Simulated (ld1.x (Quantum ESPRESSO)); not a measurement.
**Logarithmic derivatives: gadolinium, TM semilocal**

- Element: gadolinium (Gd)
- Generator: ld1.x (Quantum ESPRESSO) 7.5
- Type: norm-conserving Troullier–Martins (semilocal form)
- Functional: LDA (PZ)
- Relativity: scalar-relativistic
- Frozen core: [Kr] 4d10 5s2
- Valence charge: 16
- Reference configuration: 4f7 5p6 5d1 6s2 6p0
- Partial waves: 6s (bound): rc 2.40 bohr; 5p (bound): rc 2.50 bohr; 4f (bound): rc 0.90 bohr; 5d (bound): rc 3.00 bohr
- Local potential: the d channel
- Core correction: Bessel-smoothed model core, default radius (core density twice the valence density)

The phase is arctan(r·u′/u) with u = r·R(r), unwrapped; energies in Ry, scanned from -4 to 5 Ry. A pole is an energy at which the radial function vanishes at the test radius. The pseudo phase is shifted by a multiple of π to meet the all-electron one at the reference energy, and phase errors are pseudo minus all-electron; the curves can meet again beyond the range given. Levels narrower than the energy grid can be missing from the lists of poles.

| channel | radius (bohr) | reference energy (Ry) | poles, all-electron | poles, pseudo | unbroken range about the reference energy with phases within 0.05 rad | phase error 1 Ry above the reference energy (rad) |
| --- | --- | --- | --- | --- | --- | --- |
| s | 3.27 | -0.31 | -3.65, 1.43 | 0.35, 2.22 | -3.6 to 0.0 | -2.808 |
| p | 3.27 | -2.01 | -1.95, 2.51 | -1.95, 2.10 | below -0.2 | -0.005 |
| d | 3.27 | -0.20 | 0.28, 4.48 | 0.28, 4.45 | below 2.0 | +0.002 |
| f | 3.27 | -0.65 | -0.64, 2.67 | -0.64, 2.68 | below 4.4 | +0.000 |

A Bessel basis up to 400 Ry misses an occupied level by 0.02 Ry, so cutoffs and ghosts were not judged.

Phases in the d channel:

```json
{"E (Ry)": "-4.00", "all-electron": "1.414", "pseudo": "1.414"}
{"E (Ry)": "-3.76", "all-electron": "1.409", "pseudo": "1.409"}
{"E (Ry)": "-3.52", "all-electron": "1.403", "pseudo": "1.403"}
{"E (Ry)": "-3.28", "all-electron": "1.397", "pseudo": "1.397"}
{"E (Ry)": "-3.04", "all-electron": "1.389", "pseudo": "1.389"}
{"E (Ry)": "-2.80", "all-electron": "1.381", "pseudo": "1.381"}
{"E (Ry)": "-2.56", "all-electron": "1.371", "pseudo": "1.371"}
{"E (Ry)": "-2.32", "all-electron": "1.359", "pseudo": "1.360"}
{"E (Ry)": "-2.08", "all-electron": "1.346", "pseudo": "1.346"}
{"E (Ry)": "-1.84", "all-electron": "1.328", "pseudo": "1.329"}
{"E (Ry)": "-1.60", "all-electron": "1.306", "pseudo": "1.306"}
{"E (Ry)": "-1.36", "all-electron": "1.275", "pseudo": "1.276"}
{"E (Ry)": "-1.12", "all-electron": "1.230", "pseudo": "1.231"}
{"E (Ry)": "-0.88", "all-electron": "1.154", "pseudo": "1.155"}
{"E (Ry)": "-0.64", "all-electron": "0.993", "pseudo": "0.993"}
{"E (Ry)": "-0.40", "all-electron": "0.439", "pseudo": "0.440"}
{"E (Ry)": "-0.16", "all-electron": "-0.969", "pseudo": "-0.969"}
{"E (Ry)": "0.08", "all-electron": "-1.435", "pseudo": "-1.435"}
{"E (Ry)": "0.32", "all-electron": "-1.591", "pseudo": "-1.591"}
{"E (Ry)": "0.56", "all-electron": "-1.680", "pseudo": "-1.679"}
{"E (Ry)": "0.80", "all-electron": "-1.752", "pseudo": "-1.749"}
{"E (Ry)": "1.04", "all-electron": "-1.825", "pseudo": "-1.822"}
{"E (Ry)": "1.28", "all-electron": "-1.919", "pseudo": "-1.913"}
{"E (Ry)": "1.52", "all-electron": "-2.066", "pseudo": "-2.055"}
{"E (Ry)": "1.76", "all-electron": "-2.350", "pseudo": "-2.325"}
{"E (Ry)": "2.00", "all-electron": "-2.975", "pseudo": "-2.922"}
{"E (Ry)": "2.24", "all-electron": "-3.773", "pseudo": "-3.733"}
{"E (Ry)": "2.48", "all-electron": "-4.189", "pseudo": "-4.173"}
{"E (Ry)": "2.72", "all-electron": "-4.381", "pseudo": "-4.373"}
{"E (Ry)": "2.96", "all-electron": "-4.486", "pseudo": "-4.482"}
{"E (Ry)": "3.20", "all-electron": "-4.552", "pseudo": "-4.550"}
{"E (Ry)": "3.44", "all-electron": "-4.598", "pseudo": "-4.598"}
{"E (Ry)": "3.68", "all-electron": "-4.633", "pseudo": "-4.634"}
{"E (Ry)": "3.92", "all-electron": "-4.662", "pseudo": "-4.662"}
{"E (Ry)": "4.16", "all-electron": "-4.685", "pseudo": "-4.687"}
{"E (Ry)": "4.40", "all-electron": "-4.706", "pseudo": "-4.708"}
{"E (Ry)": "4.64", "all-electron": "-4.725", "pseudo": "-4.728"}
{"E (Ry)": "4.88", "all-electron": "-4.743", "pseudo": "-4.747"}
```

Run time: the run behind this took 2.7 s of wall time on one thread (processor not recorded).
